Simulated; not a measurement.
Born–Oppenheimer molecular dynamics of FGaH₄Se (7 atoms, charge 0, multiplicity 1). It starts at the highest image of a converged band, a first-order saddle point between two minima.

The calculation used an electronic-structure code, RHF/def2-TZVP.

```json
{
 "ensemble": "NVE (velocity Verlet)",
 "time step": "0.5 fs",
 "steps asked": "200",
 "starting velocities drawn for": "100 K",
 "seed": "3189"
}
```

First frame:

```xyz
7
Properties=species:S:1:pos:R:3
Ga -0.729 -0.684 -0.226
F 1.006 -1.105 0.480
H -0.877 -1.368 -1.619
H -1.735 -0.507 0.954
H 1.285 0.064 0.178
Se 0.719 1.492 -0.514
H 0.332 2.108 0.747
```

**Question.** What does the run give?

**Answer.** The run went to its last step.

| Quantity | Value |
| --- | --- |
| steps done | 200 |
| time covered | 100 fs |
| mean temperature over the second half | 949 K |
| spread of the potential energy over the second half | 8.9 meV per atom |
| mean potential energy of the second half above the start | -78.4 meV per atom |

The conserved energy stayed within 0.042 meV per atom of its start (net change -0.025 meV per atom), so the integration is sound. The kinetic energy rose, since the run started high on the potential surface and went downhill. It ends in pieces (FGaH2 + H2Se), so much of that is their flight and rotation, not heat. A run of 0.1 ps of so small a system gives no equilibrium averages. The orbitals stay closed-shell, which can raise the energy where a bond breaks towards radicals; this wasn't checked here.

**Question.** What happens to the structure?

**Answer.** Between its relaxed ends the band would form F2–H5 and break Ga1–F2, H5–Se6. These pairs go: F2–H5 1.24 → 3.20 Å, Ga1–F2 1.92 → 1.70 Å, H5–Se6 1.69 → 1.47 Å. In the last frame they stand as before the step (other bonds may differ from the relaxed reactants and products). Also parted: Ga1–Se6 2.63 → 3.18 Å. It ends as FGaH2 + H2Se. Pairs count as bonded within 1.25 times the sum of covalent radii (0.12 Å more for H–H). The details hang on the random start.

**Question.** How do temperature and energy run in time?

**Answer.** 
```
time (fs)  T (K)  potential energy less start (eV)  conserved less start (meV/atom)
        0    100                             0.000                             0.00
        5     73                             0.018                             0.01
       10     87                             0.009                             0.02
       15    258                            -0.102                             0.00
       20    556                            -0.295                            -0.01
       25    780                            -0.440                             0.00
       30    927                            -0.534                            -0.03
       35    814                            -0.462                            -0.02
       40    679                            -0.374                             0.00
       45    691                            -0.381                             0.03
       50    886                            -0.508                             0.00
       55   1052                            -0.615                            -0.03
       60   1063                            -0.622                            -0.03
       65    970                            -0.562                             0.01
       70    951                            -0.550                             0.02
       75    992                            -0.576                             0.00
       80   1058                            -0.619                            -0.03
       85    980                            -0.569                            -0.01
       90    800                            -0.452                             0.02
       95    750                            -0.420                             0.01
      100    887                            -0.509                            -0.03
```

Run time: 7.9 min on 4 threads of Arm Neoverse N1 (shared host), peak memory 0.47 GiB.
